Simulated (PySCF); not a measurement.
Several orderings of computed values.

All species are isolated and taken at one optimised geometry, non-relativistic unless stated; the electronic structure was computed with PySCF and density fitting.

Dipoles, sizes and rotational constants follow the conformer. The torsions of the flexible species, by atom-mapped SMILES:
- `[CH3:1][C:2](=[O:3])[NH:4][Si:5]([CH3:6])([SiH3:7])[SiH3:8]`: C1–C2–N4–Si5 180°, C2–N4–Si5–C6 180°
- `[CH3:1][CH2:2][SiH2:3][C:4]#[C:5][SiH2:6][C:7](=[O:8])[O:9][CH3:10]`: C1–C2–Si3–C4 60°, C5–Si6–C7–O8 89°, Si6–C7–O9–C10 178°
- `[CH3:1][N:2]([CH3:3])[C:4](=[O:5])[SiH:6]([SiH3:7])[SiH3:8]`: C1–N2–C4–O5 -1°, N2–C4–Si6–Si7 -168°
- `[CH3:1]/[C:2]([CH:3]=[O:4])=[N:5]/[Si@H:6]([OH:7])[O:8][SiH3:9]`: C1–C2–C3–O4 -171°, C2–N5–Si6–O7 -74°, N5–Si6–O8–Si9 110°, H–O7–Si6–N5 74°
- `[CH3:1][C:2](=[O:3])[NH:4][Si@:5]([CH3:6])([NH2:7])[SiH3:8]`: C1–C2–N4–Si5 -179°, C2–N4–Si5–C6 -129°, H–N7–Si5–N4 -67°, H–N7–Si5–N4 161°
- `[CH3:1][C:2](=[S:3])[O:4][SiH2:5][CH2:6][CH2:7][SiH3:8]`: C1–C2–O4–Si5 180°, C2–O4–Si5–C6 -74°, O4–Si5–C6–C7 174°, Si5–C6–C7–Si8 62°
- `[O:1]=[C:2]1[CH2:3][CH:4](/[C:5]([SiH3:6])=[CH:7]\[O:8][SiH3:9])[CH2:10]1`: C3–C4–C5–Si6 63°, C5–C7–O8–Si9 -168°

The conformers of `C#C[Si](O)(O)O[SiH2]NC`, `C=C[Si@@H](O)SC[SiH2]C` and `CN[Si@@H]1CC[Si@@H](O)N1` aren't listed.

Question: Rank by HOMO energy, lowest first (PBE0/pcSseg-1 at GFN2-xTB geometries).
A. `C#C[Si](O)(O)O[SiH2]NC`
B. `C/C(C=O)=N/[Si@H](O)O[SiH3]`
C. `N([Si](C)([SiH3])[SiH3])C(=O)C`
D. `CC[SiH2]C#C[SiH2]C(=O)OC`
E. `CN(C)C(=O)[SiH]([SiH3])[SiH3]`
F. `O[Si@H](C=C)SC[SiH2]C`

Answer: D (-7.60 eV), C (-7.43 eV), B (-7.21 eV), E (-6.98 eV), F (-6.78 eV), A (-6.60 eV).

Give the two extremes of that set in hartree.

`CC[SiH2]C#C[SiH2]C(=O)OC`: -0.279 Eh; `C#C[Si](O)(O)O[SiH2]NC`: -0.243 Eh.

Question: Rank by HOMO–LUMO gap, highest first (PBE0/pcSseg-1 at GFN2-xTB geometries).
A. `CN[Si@@H]1CC[Si@@H](O)N1`
B. `CN(C)C(=O)[SiH]([SiH3])[SiH3]`
C. `CC(=S)O[SiH2]CC[SiH3]`
D. `CC[SiH2]C#C[SiH2]C(=O)OC`
E. `C#C[Si](O)(O)O[SiH2]NC`
F. `CC(=O)N[Si@](C)(N)[SiH3]`

Answer: A (7.63 eV), F (7.12 eV), E (6.88 eV), D (6.71 eV), B (6.43 eV), C (5.17 eV).

Question: Rank by smallest rotational constant, highest first (GFN2-xTB).
A. `CC(=O)N[Si@](C)(N)[SiH3]`
B. `O([SiH2]CC[SiH3])C(=S)C`
C. `CC[SiH2]C#C[SiH2]C(=O)OC`
D. `CC(=O)N[Si](C)([SiH3])[SiH3]`
E. `C(=O)(N(C)C)[SiH]([SiH3])[SiH3]`

Answer: A (0.833 GHz), D (0.765 GHz), E (0.584 GHz), B (0.438 GHz), C (0.351 GHz).

Give the two extremes of that set in cm⁻¹.

`CC[SiH2]C#C[SiH2]C(=O)OC`: 0.0117 cm⁻¹; `CC(=O)N[Si@](C)(N)[SiH3]`: 0.0278 cm⁻¹.

Question: Rank by dipole moment, highest first (PBE0/pcSseg-1 at GFN2-xTB geometries).
A. `CN(C)C([SiH]([SiH3])[SiH3])=O`
B. `C(/O[SiH3])=C(\[SiH3])C1CC(=O)C1`
C. `CC(=O)N[Si](C)([SiH3])[SiH3]`
D. `C/C(C=O)=N/[Si@H](O)O[SiH3]`

Answer: B (4.42 D), D (4.14 D), C (3.97 D), A (3.79 D).

Time and hardware: 10 timed runs behind this (PBE0/pcSseg-1 NMR shielding; inputs of 18 to 22 atoms) needed 44 s to 1.9 min of wall time each (median 72 s), on one thread of various Arm Neoverse processors. The hosts were shared with other jobs.
